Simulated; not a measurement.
`B[CH](C)[GeH3]` + `[OH][AlH][CH2]S` → `B[O][AlH][CH2]S` + `C[CH2][GeH3]`  (ligand exchange at a B–C bond)

Program: an electronic-structure code. Geometries: PBE0-D4/def2-TZVP. ΔE: electronic, gas phase. CCSD(T)/CBS adds triple-zeta CCSD(T) − MP2 to the extrapolated MP2 energy (def2 sets, frozen cores). DFT in def2-TZVPP. For Ge outer-core shells are correlated without core-valence functions, which leaves a few kJ/mol of doubt a bond. Scalar relativity is left out up to krypton. Each species was taken in one conformer, which may not be the lowest.

```
    level  ΔE (kJ/mol)
r2SCAN-D4       -116.0
  PBE0-D4       -113.5
  ωB97M-V       -118.2
   B2PLYP       -126.4
```

Q: What does CCSD(T)/CBS give? (Estimate.)

A: The calculation gave: -116.2 kJ/mol. The listed levels differ from it by 0.2, 2.7, -2.0, -10.2 kJ/mol.

Largest T1 diagnostic among the species: 0.013.

From PBE to PBE0 (25 % exact exchange), in def2-TZVPP and without D4, ΔE moves by −3.9 kJ/mol. The D4 term adds +4.5 kJ/mol with B3LYP and +2.1 kJ/mol with PBE0; it sums over pairs of atoms, weighted by their polarisabilities, and B3LYP, whose exchange is more repulsive, gets the larger term.

B3LYP here is the variant with VWN-RPA as its local correlation; programs differ in this.

CCSD(T)/CBS has its own doubt, a few kJ/mol and more with outer-core shells, so smaller differences from it don't rank the levels.

Wall times of runs on species here (9 to 13 atoms): PBE0-D4/def2-TZVPP single point (4 runs), 1.9 to 4.1 s each; B97M-V/def2-TZVPP single point (2 runs), 7 to 13 s each; PBE0-D4/def2-TZVP relaxation (4 runs), 13 s to 1.7 min each; PBE0-D4/def2-TZVP vibrational analysis (2 runs), 96 s to 2.5 min each. They ran on 2 to 4 threads of Arm Neoverse V1 or Arm Neoverse V2. The hosts were shared, and the program was a development build.
